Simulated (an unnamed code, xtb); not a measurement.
One start relaxed at several levels (xtb for GFN2-xTB, else the unnamed code in def2-TZVP; correlated levels with the program's default frozen cores; the unnamed code runs unrestricted): AsH2, start shape: bent 150.

```xyz
3

As    -0.0817    -0.1733    -0.1824
H     -0.0373     1.1761    -0.9088
H      0.1190    -1.0028     1.0912
```
Charge 0, spin multiplicity 2.

Bonds are judged by distance (1.2 times the sum of covalent radii, 1.32 for bridging hydrogen, 1.5 where pieces are held stiffly; atoms across a flat four-ring of two O, N, S or halogen bridges, and doubly bridged s-block atoms, are not joined).

The multiplicity alone is fixed; the levels may sit in different spatial states.

| level | first stationary point | lowering from it (kcal/mol) | final structure | point group | As–H bonds (Å) | lowest mode (cm⁻¹) | rough cost (core-s, shared machine) |
|---|---|---|---|---|---|---|---|
| GFN2-xTB | minimum | 0.0 | same bonds, bent, 89° | C2v | 1.504 | 1029 | - |
| HF | minimum | 0.0 | same bonds, bent, 93° | C2v | 1.515 | 1095 | 10 |
| MP2 | minimum | 0.0 | same bonds, bent, 91° | C2v | 1.513 | 1044 | 20 |
| CCSD(T) | minimum | 0.0 | same bonds, bent, 91° | C2v | 1.524 | 1024 | 200 |

GFN2-xTB: This xTB method has no spin polarisation; the multiplicity only sets the occupations.
HF: At the end point <S²> = 0.77.
MP2, CCSD(T): At the end point <S²> of the reference = 0.77.
